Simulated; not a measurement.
Isolated molecules relaxed with PBE0-D4/def2-TZVP; ΔE leaves out vibrations. CCSD(T)/CBS adds triple-zeta CCSD(T) − MP2 to the extrapolated MP2 energy (def2 sets, frozen cores). DFT in def2-TZVPP. One conformer a species, not always the lowest.

`CO[SiH](F)[SiH3]` + `CB(O)[SiH3]` → `CO[SiH2]F` + `CB(O)[SiH2][SiH3]`  (redistribution)

| level | ΔE (kJ/mol) |
| --- | --- |
| B2PLYP | -16.6 |
| PBE | -15.4 |
| PBE0 | -17.0 |
| HF/def2-TZVPP | -15.1 |
| MP2/def2-TZVPP | -21.4 |
| CCSD/def2-TZVPP | -18.0 |
| CCSD(T)/def2-TZVPP | -18.7 |
| MP2/def2-QZVPP | -21.2 |

Problem. What does CCSD(T)/CBS give? (Best estimate.)

Solution. Computed: -18.4 kJ/mol. The listed levels differ from it by 1.8, 3.0, 1.4, 3.3, -3.0, 0.4, -0.3, -2.8 kJ/mol.

Largest T1 diagnostic among the species: 0.014.

In def2-TZVPP, CCSD(T) changes the Hartree–Fock value by −3.7 kJ/mol (the triples alone add −0.8 kJ/mol) and MP2 changes it by −6.3 kJ/mol.

CCSD(T)/CBS has its own doubt, a few kJ/mol and more with outer-core shells, so smaller differences from it don't rank the levels.

Wall-clock times of runs on species here (9 to 14 atoms): PBE0-D4/def2-TZVPP single point (4 runs), 3 to 3.8 s each; CCSD(T)/def2-TZVPP single point (4 runs), 97 s to 7.2 min each. They ran on 2 to 4 threads of various Arm Neoverse and Intel Xeon processors (where recorded). Some hosts were shared, and the program was a development build.
